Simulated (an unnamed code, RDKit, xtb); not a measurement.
Species: sum formula BNH2F2, net charge 0, singlet state. SMILES: NB(F)F

Atoms: B1, F2, F3, N4, H5, H6. Bonds: B1-F2, B1-F3, B1-N4, N4-H5, N4-H6.

Optimised bond lengths (Å) and angles (degrees) at several levels: GFN-FF with xtb; UFF with RDKit; GFN1-xTB with xtb; GFN2-xTB with xtb; B3LYP-D3(BJ)/def2-TZVP with the unnamed code.

```csv
coordinate,GFN-FF,UFF,GFN1-xTB,GFN2-xTB,B3LYP-D3(BJ)/def2-TZVP
B1-F2,1.367,1.445,1.335,?,1.335
B1-N4,1.362,1.521,1.383,?,1.394
N4-H5,0.995,1.045,1.001,?,1.005
F2-B1-F3,120.2,119.8,117.2,?,117.5
F2-B1-N4,119.9,120.3,121.4,?,121.2
```

**Question.** Fill in the missing entries.

**Answer.** 
- B1-F2, GFN2-xTB: 1.326
- B1-N4, GFN2-xTB: 1.381
- N4-H5, GFN2-xTB: 1.003
- F2-B1-F3, GFN2-xTB: 116.1
- F2-B1-N4, GFN2-xTB: 122.0
